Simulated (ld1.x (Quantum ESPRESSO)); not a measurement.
Before and after: TM semilocal potential for Np

```
Element                 : Np
Generator               : ld1.x (Quantum ESPRESSO) 7.5
Type                    : norm-conserving Troullier–Martins (semilocal form)
Functional              : Wu–Cohen
Relativity              : scalar-relativistic
Frozen core             : [Xe] 4f14 5d10 6s2
Valence charge          : 13
Reference configuration : 5f4 6p6 6d1 7s2 7p0
Partial waves           : 7s (bound): rc 3.10 bohr; 6p (bound): rc 1.80 bohr; 6d (bound): rc 3.35 bohr; 5f (bound): rc 1.80 bohr
Local potential         : the f channel
Core correction         : none
```

Change: functional PBE.

Cutoffs: the cutoffs (Ry, on a coarse ladder) from which the occupation-weighted sum of valence levels, in a spherical-Bessel basis at the reference potential, stays within 10 and 1 mRy of its value at 400 Ry; they do not see the model core or the augmentation charge, which bear on the density cutoff. Errors are all-electron minus pseudo energies relative to the spin-unpolarised reference configuration.

Problem. Predict the effect on cutoff, ghosts and configuration errors.

Solution. The potential gets neither clearly harder nor softer (90 Ry and 100 Ry → 90 Ry and 100 Ry); of the 7 tests that both files solve, the error grows in 1 and shrinks in 3 by more than 15 % and 0.3 meV (median size 13.0 → 15.8 meV); neither file shows a bound ghost. A semilocal file is local in each channel, so a ghost entry of none says nothing of the separable form that plane-wave codes build from it.

| quantity | base | changed |
| --- | --- | --- |
| cutoff, loose | 90 Ry | 90 Ry |
| cutoff, tight | 100 Ry | 100 Ry |
| bound ghosts | none | none |
| error for 5f4 6p6 6d1 7s1 7p0, meV [ΔE 6.85 → 6.82 eV] | -7.4 | -4.9 |
| error for 5f4 6p6 6d1 7s0 7p0, meV [ΔE 19.04 → 19.07 eV] | -32 | -16 |
| error for 5f4 6p6 6d0 7s0 7p0, meV [ΔE 37.36 → 37.42 eV] | -13 | +22 |
| error for 5f5 6p6 6d0 7s2 7p0, meV [ΔE -0.95 → -0.98 eV] | -87 | -87 |
| error for 5f4 6p6 6d2 7s1 7p0, meV [ΔE 2.12 → 2.11 eV] | -8.0 | -8.7 |
| error for 5f4 6p6 6d2 7s0 7p0, meV [ΔE 8.47 eV] | -34 | -30 |
| error for 5f4 6p6 6d1 7s1.5 7p0, meV [ΔE 2.79 → 2.77 eV] | -2.4 | -1.9 |
| s: phases at 3.66 bohr within 0.05 rad from the reference energy up to (Ry; the scan ends near 5) | n/a | n/a |
| p: phases at 3.66 bohr within 0.05 rad from the reference energy up to (Ry; the scan ends near 5) | 3.6 | 3.6 |
| d: phases at 3.66 bohr within 0.05 rad from the reference energy up to (Ry; the scan ends near 5) | 1.4 | 1.4 |
| f: phases at 3.66 bohr within 0.05 rad from the reference energy up to (Ry; the scan ends near 5) | 3.7 | 3.7 |

Run times: of two timed runs behind this, the shorter needed 2.3 s of wall time and the longer 4.3 s, on one thread (processor not recorded).
